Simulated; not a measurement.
Isolated molecules relaxed with PBE0-D4/def2-TZVP; ΔE leaves out vibrations. CBS: MP2 limit from def2 TZ/QZ plus the TZ coupled-cluster correction, frozen cores. DFT in def2-TZVPP. HSE06 is defined as in plane-wave codes. For Ga, Se outer-core shells are correlated without core-valence functions, which leaves a few kJ/mol of doubt a bond. Scalar relativity is left out up to krypton. One conformer a species, not always the lowest.

Reaction (formal exchange of groups at a Ga–Si bond): `[OH][GaH][SiH2][SeH]` + `OCC=S` → `[OH][GaH][CH]=S` + `OC[SiH2][SeH]`

| level | ΔE (kJ/mol) | difference from CCSD(T)/CBS |
| --- | --- | --- |
| PBE0-D4 | 59.2 | 22.0 |
| PBE-QIDH | 49.0 | 11.8 |
| HSE06 | 59.0 | 21.8 |
| CAM-B3LYP | 43.2 | 6.0 |
| LC-ωPBE | 46.8 | 9.6 |
| RPA@PBE/def2-TZVPP | 29.9 | -7.3 |
| MP2/def2-SVP | 44.0 | 6.8 |
| HF/def2-TZVPP | 31.0 | -6.2 |
| MP2/def2-TZVPP | 35.9 | -1.3 |
| MP2/CBS(def2) | 35.3 | -1.9 |
| CCSD(T)/CBS | 37.2 | 0 |

Largest T1 diagnostic among the species: 0.016.

From PBE to PBE0 (25 % exact exchange), in def2-TZVPP and without D4, ΔE moves by −5.0 kJ/mol. At CCSD(T), def2-SVP lies +9.4 kJ/mol from the extrapolated value and def2-TZVPP +0.6 kJ/mol.

CCSD(T)/CBS has its own doubt, a few kJ/mol and more with outer-core shells, so smaller differences from it don't rank the levels.

Wall times of runs on species here (7 to 10 atoms): LC-wPBE/def2-TZVPP single point (4 runs), 2.5 to 3.8 s each; PBE0-D4/def2-TZVP vibrational analysis (4 runs), 87 s to 4.2 min each. They ran on 2 to 4 threads of various AMD EPYC, Arm Neoverse and Intel Xeon processors (where recorded). Some hosts were shared, and the program was a development build.
